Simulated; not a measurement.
The gradient vanishes at this geometry of [Ge(OH)4]+.

```xyz
9

O      1.2075     1.5586     0.0000
Ge     0.0000     0.1798     0.0000
O     -1.3974    -0.9508     0.0000
O     -1.2075     1.5585     0.0000
O      1.3974    -0.9508     0.0000
H      2.1340     1.2174     0.0000
H     -1.2254    -1.9151     0.0000
H     -2.1340     1.2173     0.0000
H      1.2255    -1.9151     0.0000
```
Charge +1, spin multiplicity 2.

**Question.** Minimum or saddle, according to PBE/def2-TZVP, unrestricted?

**Answer.** Saddle of order 2, 191i, 144i cm⁻¹. Vibrational wavenumbers (cm⁻¹): 191i, 144i, 205, 207, 228, 335, 338, 399, 471, 595, 624, 629, 635, 813, 887, 922, 958, 3550, 3553, 3632, 3645. The lowest imaginary mode moves mainly H8, H6, H7, H9. Stepping along it and relaxing lowers the energy by 0.78 kJ/mol: the bonds are kept (that point against this one: another conformation, H–O–Ge–O torsions 17/18/161° against 0/180°), and the point group is then Cs (first-order saddle, 153i cm⁻¹). Further pushes lead 129.9 kJ/mol lower still, to a minimum (same bonds; C1). At the final point <S²> = 0.75.
